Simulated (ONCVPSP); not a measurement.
## actinium, ONCV: configuration errors across variants

- Element: actinium (Ac)
- Generator: ONCVPSP 4.0.1
- Type: optimised norm-conserving Vanderbilt (ONCV)
- Functional: PBE
- Relativity: scalar-relativistic
- Frozen core: [Xe] 4f14 5d10
- Valence charge: 11
- Reference configuration: 6s2 6p6 6d1 7s1 (charge +1)
- Partial waves: 6s+7s: rc 2.65 bohr, ncon 4, nbas 7, qcut 3.4 1/bohr, 2 projectors; 6p: rc 3.35 bohr, ncon 4, nbas 7, qcut 4.7 1/bohr, 2 projectors, debl 0.5 Ha; 6d: rc 2.85 bohr, ncon 4, nbas 7, qcut 3.2 1/bohr, 2 projectors, debl 3.6 Ha; f scattering state at 0.04 Ha: rc 3.30 bohr, ncon 4, nbas 8, qcut 3.2 1/bohr, 2 projectors, debl 1 Ha
- Local potential: polynomial inside 1.65 bohr (lpopt 4, dvloc0 4 Ha)
- Core correction: none

In the p channel the program set the typed energies aside and used -0.951, 0.050 Ha. In the f channel the program set the typed energies aside and used -0.206, 0.794 Ha.

All-electron excitation energies from the reference (eV): (1) 6s2 6p6 6d1 7s2 -6.260; (2) 6s2 6p6 6d1 7s0 11.250; (3) 6s2 6p6 6d0 7s0 28.330; (4) 6s2 6p6 6d2 7s0 1.302.

1 further variants failed, have other tests or too few solved ones, and are left out.

A true bound ghost makes a file unfit for plane-wave use even where its test errors are small: the radial tests pick states by their node count and pass the ghost by.

Errors AE − PS in meV (a dash: test not solved or not reliable):

| change | (1) | (2) | (3) | (4) | bound ghosts | GHOST(+) flags above zero |
| --- | --- | --- | --- | --- | --- | --- |
| base | +1.0 | -3.2 | +13 | -12 | none | none |
| all radii scaled by about 1.34 (s 3.56, p 4.48, d 3.82, f 4.42 bohr); local potential polynomial inside 2.22 bohr (lpopt 4, dvloc0 4 Ha) | +0.2 | -6.9 | +11 | -14 | none | none |
| p: qcut 4 | +1.1 | -3.0 | +13 | -12 | none | none |
| local potential polynomial inside 1.65 bohr (lpopt 4, dvloc0 3.5 Ha) | +1.1 | -3.2 | +13 | -12 | none | none |
| d: ncon 5, nbas 8 | +1.1 | -3.2 | +14 | -12 | none | none |
| core correction Teter function, fcfact 5.75, rcfact 1.15 | +0.7 | -4.2 | +13 | -13 | none | none |
| s: qcut 4.7; p: qcut 6.5; d: qcut 4.4; f: qcut 4.4 | +1.4 | -2.4 | +13 | -9.5 | p | s |
| d: nproj 1 | +1.2 | -2.8 | +13 | -12 | none | none |

Q: Give the same row for: local potential polynomial inside 2.55 bohr (lpopt 2, dvloc0 6 Ha).

A: +1.0, -3.2, +13, -13; bound ghosts: none; GHOST(+) flags above zero: none.

Time and hardware: 9 timed runs behind this needed 7.6 to 10 s of wall time each (median 8.5 s), on one thread (processor not recorded).
